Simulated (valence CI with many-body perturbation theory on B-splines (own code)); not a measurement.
**Valence orbitals of Ts⁵⁴⁺**

Method: configuration interaction combined with many-body perturbation theory (CI+MBPT): three valence electrons over a frozen Dirac-Fock core [Kr] 4d10 4f14, radial functions for each j: 11 s, 11 p, 9 d, 7 f, 5 g, 2 h, 1 i, with the one-electron correlation potential Σ1 (screened to all orders), the two-electron term Σ2, the three-electron term Σ3, Breit, model QED; selected single and double excitations, second order for the rest (own B-spline code, finite nucleus).

No measured spectrum was set against this ion. As an estimate, large intervals hold to a few tenths of a per cent, small ones and those within an open d or f shell to about a per cent. The list stops below the first excitations out of the core. The start configuration was taken from a lighter ion of the sequence.

These are the spectroscopic orbitals of the CI (the correlating ones are not listed), shaped by the core and the other valence electrons. h is the expectation value of the core's Dirac-Fock operator, without the valence repulsion; Σ1 is computed up to l = 3 at one energy for each symmetry, that of its lowest orbital but kept below the first core excitation, so for empty shells it is not the orbital's own correlation shift; Breit and QED include the response of the core.

| Orbital | h (hartree) | Σ1 (cm⁻¹) | Breit (cm⁻¹) | QED (cm⁻¹) | ⟨r⟩ (bohr) |
| --- | --- | --- | --- | --- | --- |
| 5s1/2 | -112.78 | -30206 | 35158 | 22966 | 0.3871 |
| 6s1/2 | -70.102 | -10849 | 16304 | 10927 | 0.6220 |
| 7s1/2 | -47.945 | -5353 | 8834 | 6081 | 0.9108 |
| 8s1/2 | -34.881 | -3101 | 5411 | 3749 | 1.253 |
| 5p1/2 | -108.2 | -31765 | 53280 | 5910 | 0.3877 |
| 6p1/2 | -67.727 | -11407 | 24959 | 2817 | 0.6290 |
| 7p1/2 | -46.564 | -5705 | 13463 | 1592 | 0.9223 |
| 8p1/2 | -34.01 | -3329 | 8326 | 989 | 1.270 |
| 5p3/2 | -94.14 | -20448 | 19783 | 5775 | 0.4487 |
| 6p3/2 | -60.738 | -8394 | 9856 | 2923 | 0.7035 |
| 7p3/2 | -42.544 | -4453 | 6881 | 1704 | 1.011 |
| 8p3/2 | -31.481 | -2687 | 4351 | 1081 | 1.373 |
| 5d3/2 | -87.193 | -19631 | 17857 | -499 | 0.4520 |
| 6d3/2 | -57.04 | -8501 | 9158 | -233 | 0.7166 |
| 7d3/2 | -40.346 | -4641 | 5410 | -130 | 1.034 |
| 5d5/2 | -84.899 | -17719 | 12125 | 354 | 0.4658 |
| 6d5/2 | -55.843 | -7804 | 6196 | 204 | 0.7331 |
| 7d5/2 | -39.637 | -4284 | 3759 | 127 | 1.054 |
| 5f5/2 | -76.553 | -17083 | 7351 | -957 | 0.4636 |
| 6f5/2 | -51.49 | -7607 | 3976 | -508 | 0.7431 |
| 5f7/2 | -75.882 | -16055 | 4186 | -499 | 0.4689 |
| 6f7/2 | -51.125 | -7102 | 2140 | -260 | 0.7493 |
| 5g7/2 | -67.966 |  | 2452 | -316 | 0.4491 |
| 5g9/2 | -67.821 |  | 644 | -161 | 0.4512 |

Among the shells of the start configuration 5s2 5p1, Σ1 is largest in size for 5p1/2, where it is 0.13 % of h.

Lowest root of each symmetry, sizes in configuration state functions:

```tsv
J	Parity	Roots	Reference	Variational	Second order	Change by selected CI (cm⁻¹)	Change by second order (cm⁻¹)
1/2	even	2	48	3214	4822	-4838	-1
1/2	odd	1	47	1642	4361	-4461	-2
3/2	odd	1	77	2687	11300	-3789	-3
```

Run time: the calculation behind this took 52 s on one thread of AMD EPYC 9R14 (Zen 4). The host was shared with other jobs.
